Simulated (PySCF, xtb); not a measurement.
C2H5FO2Si, SMILES C[Si@H](F)C(=O)O.

GFN2-xTB run with xtb at its own geometry gives an orbital gap of 3.71 eV and a dipole moment of 2.45 D.

Geometry: PBE-D3(BJ)/def2-SVP. The structure was generated by enumeration; whether it is a known compound was not checked. The values are those of a single conformer.

Q: What does r2SCAN/def2-TZVP (PySCF) give? (An estimate is asked for; the answer gives what the named calculation found.)

A: gap 4.98 eV (levels -6.82 and -1.84 eV), dipole 0.73 D.
